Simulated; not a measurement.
A structure relaxed at PBE-D4/def2-SVP, charge 0, singlet:

```csv
atom,x (Å),y (Å),z (Å)
Ge1,-0.701,1.623,0.930
C2,-0.851,-0.421,0.662
C3,0.184,-0.042,-0.169
C4,1.107,-0.411,-1.049
C5,2.036,-0.690,-1.915
C6,-1.776,-0.058,1.542
```

(1) Give its formula and point group.

(2) Summarise the bond lengths by kind (pairs closer than 1.2 times the sum of covalent radii, bridged metal pairs left out).

## Answers

(1) GeC₅. Point group Cs (tolerance 0.1 Å).

(2) 4 × C–C 1.30 to 1.38 Å; 3 × C–Ge 2.07 to 2.18 Å.

The restricted singlet is unstable towards broken spin symmetry in Hartree–Fock (as tested in another run); at PBE-D4/def2-SVP this wasn't settled. Another isomer (singlet) lies 0.20 eV lower at PBE0-D4/def2-TZVP; other spin states weren't run for this one.

Cost: the PBE-D4/def2-SVP relaxation behind this (6 atoms in its input) took 3.7 s (wall time) on 4 threads of Arm Neoverse V2. The host was shared, so the time is rough. The program was a development build.
